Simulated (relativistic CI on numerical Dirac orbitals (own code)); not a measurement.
Method of calculation: Dirac-Coulomb-Breit CI, orbitals from a KLI potential per configuration, QED by a radiative potential, unscaled Slater integrals (own radial code, finite nucleus).

Configurations in the expansion (outside the closed core [Ar] 3d10): 4s²4p⁶4d⁶, 4s²4p⁶4d⁵4f, 4s²4p⁵4d⁷, 4s4p⁶4d⁷, 4s²4p⁵4d⁶4f, 4s4p⁶4d⁶4f, 4s²4p⁶4d⁵5s, 4s²4p⁶4d⁴4f5s, 4s²4p⁶4d⁵5d, 4s4p⁶4d⁶5s, 4s²4p⁶4d⁵6s, 4p⁶4d⁸, 4p⁵4d⁹, 4p⁵4d⁸4f, 4s²4p⁶4d⁴5s², 4s²4p⁶4d³4f5s², 4s²4p⁵4d⁴4f5s², 4s4p⁶4d⁴4f5s². Double excitations out of closed p, d and f shells are left out; levels of such configurations are missing from the list, as are those of other unlisted configurations, and high levels can miss mixing partners.

At this charge energies of transitions that change n are usually good to better than 1 %, and those within a shell (Δn = 0) to a few per cent.

Outline of the computed level scheme of At XLIV. Lowest level of each configuration: 4s²4p⁶4d⁶ ³F4 at 0.000 eV; 4s²4p⁵4d⁷ ⁵G°6 at 240.553 eV; 4s²4p⁶4d⁵4f ³G°4 at 243.552 eV.

Some strong electric-dipole decays among the lowest 45 levels: 4s²4p⁵4d⁷ ³F°4 → 4s²4p⁶4d⁶ ³F4 (3.0e+10 s⁻¹); 4s²4p⁶4d⁵4f ³F°2 → 4s²4p⁶4d⁶ ³P2 (2.4e+10 s⁻¹); 4s²4p⁵4d⁷ ³G°5 → 4s²4p⁶4d⁶ ³F4 (2.4e+10 s⁻¹); 4s²4p⁵4d⁷ ³P°2 → 4s²4p⁶4d⁶ ³P2 (1.7e+10 s⁻¹); 4s²4p⁵4d⁷ ³D°3 → 4s²4p⁶4d⁶ ³P2 (1.1e+10 s⁻¹); 4s²4p⁶4d⁵4f ³G°5 → 4s²4p⁶4d⁶ ³F4 (5.6e+09 s⁻¹); 4s²4p⁶4d⁵4f ³G°4 → 4s²4p⁶4d⁶ ³F4 (5.3e+09 s⁻¹); 4s²4p⁵4d⁷ ³G°5 → 4s²4p⁶4d⁶ ⁵D4 (4.3e+09 s⁻¹).

LS names give the leading component of a level, which can be under half, so a name can repeat, a term be missing and a line seem to break the LS rules.

The calculation behind this took 12 s of wall time on one thread of Intel Xeon Platinum 8259CL (Skylake/Cascade Lake). The host was shared with other jobs.
